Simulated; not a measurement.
One start relaxed at several levels (unnamed code in def2-TZVP with def2 ECPs; no orbitals frozen; the program runs unrestricted): MoH, multiplicity 8.

```xyz
2

Mo    -0.0412    -0.0062    -0.9062
H      0.0412     0.0062     0.9062
```
Charge 0, spin multiplicity 8.

CCSD(T) started from a stationary point reached with PBE0/def2-TZVP with def2 ECPs. Bonds are judged by distance (1.2 times the sum of covalent radii, 1.32 for bridging hydrogen, 1.5 where pieces are held stiffly; atoms across a flat four-ring of two O, N, S or halogen bridges, and doubly bridged s-block atoms, are not joined).

The multiplicity alone is fixed; the levels may sit in different spatial states.

```
level                                                first stationary point  lowering from it (kcal/mol)                                  final structure  point group  lowest mode (cm⁻¹)  rough cost (core-s, shared machine)
------------  -------------------------------------------------------------  ---------------------------  -----------------------------------------------  -----------  ------------------  -----------------------------------
PBE           shallow minimum of a very loose contact (lowest mode 46 cm⁻¹)                          0.0  separated Mo + H (closest contact Mo···H 5.2 Å)          C∞v                  46                                    9
r2SCAN        shallow minimum of a very loose contact (lowest mode 42 cm⁻¹)                          0.0  separated Mo + H (closest contact Mo···H 4.8 Å)          C∞v                  42                                   10
B3LYP (VWN5)               no bound minimum reached, the pieces drift apart                          0.0  separated Mo + H (closest contact Mo···H 6.1 Å)          C∞v                   -                                   10
PBE0          shallow minimum of a very loose contact (lowest mode 36 cm⁻¹)                          0.0  separated Mo + H (closest contact Mo···H 5.3 Å)          C∞v                  36                                   10
CCSD(T)       shallow minimum of a very loose contact (lowest mode 38 cm⁻¹)                          0.0  separated Mo + H (closest contact Mo···H 5.3 Å)          C∞v                  38        40 (from a pre-relaxed start)
```

Spin–orbit coupling is left out, which matters for heavy atoms. Which piece holds the spin is not read from the run. Distances between the pieces and their soft modes are only loosely converged.
PBE: At this level the state lies 57.8 kcal/mol above the end found at multiplicity 6.
PBE, r2SCAN, B3LYP (VWN5), PBE0: At the end point <S²> = 15.75.
r2SCAN: At this level the state lies 55.3 kcal/mol above the end found at multiplicity 6.
B3LYP (VWN5): At this level the state lies 60.4 kcal/mol above the end found at multiplicity 6.
PBE0: At this level the state lies 54.5 kcal/mol above the end found at multiplicity 6.
CCSD(T): At this level the state lies 52.4 kcal/mol above the end found at multiplicity 6.
CCSD(T): At the end point <S²> of the reference = 15.75.
CCSD(T): Frozen orbitals beyond the core potentials: 0.
